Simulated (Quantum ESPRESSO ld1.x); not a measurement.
ld1.x (Quantum ESPRESSO 7.5) input

```
 &input
    atom='Am',
    iswitch=1,
    rel=1,
    lsd=1,
    dft='SLA-VWN',
    config='[Ne] 3s2 3p1 4s0 3d0',
    verbosity='high',
    prefix='ld1',
    max_out_wfc=37,
    file_charge='ld1.rho',
 /
```

Output (excerpt):

```
     Program LD1 v.7.5 starts

     --------------------------- All-electron run ----------------------------

     scalar relativistic calculation

     atomic number is 95.00
     dft =SLA-VWN   lsd =1 sic =0 latt =0  beta=0.20 tr2=1.0E-14
     Exchange-correlation= SLA-VWN
                           (   1   2   0   0   0   0   0)
     mesh =2145 r(mesh) =  99.29777 a.u. xmin = -8.00 dx = 0.00800
     1 Ry =  13.60569312 eV, c = 137.03599908

     n l     nl                  e(Ry)          e(Ha)          e(eV)
     1 0     1S 1( 1.00)   -9832.418620986   -4916.209310493-133776.8704139
     2 0     2S 1( 1.00)   -2322.699049296   -1161.349524648 -31601.9304818
     2 1     2P 1( 3.00)   -2011.389026651   -1005.694513325 -27366.3418476
     3 0     3S 1( 1.00)    -942.600782629    -471.300391314 -12824.7369859
     3 1     3P 1( 1.00)    -853.005364589    -426.502682295 -11605.7292229
     4 0     4S 1( 0.00)    -501.896117061    -250.948058530  -6828.6445483
     3 2     3D 1( 0.00)    -796.490239462    -398.245119731 -10836.8017736
     1 0     1S 2( 1.00)   -9831.979967276   -4915.989983638-133770.9022262
     2 0     2S 2( 1.00)   -2322.312441731   -1161.156220865 -31596.6704179
     2 1     2P 2( 3.00)   -2010.914519826   -1005.457259913 -27359.8858533
     3 0     3S 2( 1.00)    -941.147057753    -470.573528877 -12804.9580514
     3 1     3P 2( 0.00)    -851.563706162    -425.781853081 -11586.1144607
     4 0     4S 2( 0.00)    -501.259184629    -250.629592314  -6819.9786411
     3 2     3D 2( 0.00)    -795.244379271    -397.622189636 -10819.8509822

     final scf error:  6.7E-15 reached in  13 iterations

     Etot =  -41811.172101 Ry,  -20905.586050 Ha, -568869.976717 eV
     Total magnetization:    1.00 Bohr mag.

     Ekin =   52970.072073 Ry,   26485.036036 Ha,  720694.545326 eV
     Encl =  -97217.248499 Ry,  -48608.624249 Ha,-1322708.049333 eV
     Eh   =    2827.627751 Ry,    1413.813875 Ha,   38471.835445 eV
     Exc  =    -391.623426 Ry,    -195.811713 Ha,   -5328.308155 eV
```

Run on one thread of a shared host, so times are rough (Intel(R) Xeon(R) Processor @ 2.60GHz): 0.63 s of CPU time, 0.8 s wall, 13 iterations on 2145 mesh points.
